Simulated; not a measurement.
Values are calculated unless marked as measured or tabulated.
Dispersion coefficients C6 (hartree bohr^6) between ground-configuration atoms and ions, from the Casimir-Polder integral (3/pi) of alpha_A(iw) alpha_B(iw). Level of theory: scalar-relativistic Kohn-Sham, LDA (Slater exchange, VWN5 correlation), spin-unpolarised, spherical densities, finite nucleus; Fermi nuclear charge, rms radius of each element as measured or else 0.836 A^(1/3) + 0.57 fm (a radial shooting solver on a logarithmic mesh with Libxc functionals). Response by self-consistent Sternheimer equations with the Hartree and adiabatic LDA kernel, the relativistic mass of each level held fixed and spin-orbit coupling left out. For heavy and open-shell atoms this level of theory can miss by tens of per cent.

C6,Cf+,Ni+,Tl3+,Ge+,Eu
Cf+,442.3,,,,
Ni+,114.8,32.41,,,
Tl3+,96.74,30.07,31.64,,
Ge+,211.5,57.35,49.57,105.3,
Eu,1000,234.5,173.2,451.4,2529

Static polarisabilities (bohr^3): Cf+ ([Rn] 5f10 7s1) 49.45, Ni+ ([Ar] 3d9) 9.214, Tl3+ ([Xe] 4f14 5d10) 5.377, Ge+ ([Ar] 3d10 4s2 4p1) 18.42, Eu ([Xe] 4f7 6s2) 163.6. The combination rule 2 Ca Cb / ((alpha_b/alpha_a) Ca + (alpha_a/alpha_b) Cb) gives 228.3 for Ni+-Eu, against 234.5 from the integral.

Cost: 5 timed runs behind this needed 0.5 to 1.8 s of wall time each (median 1.1 s), on one thread (processor not recorded).
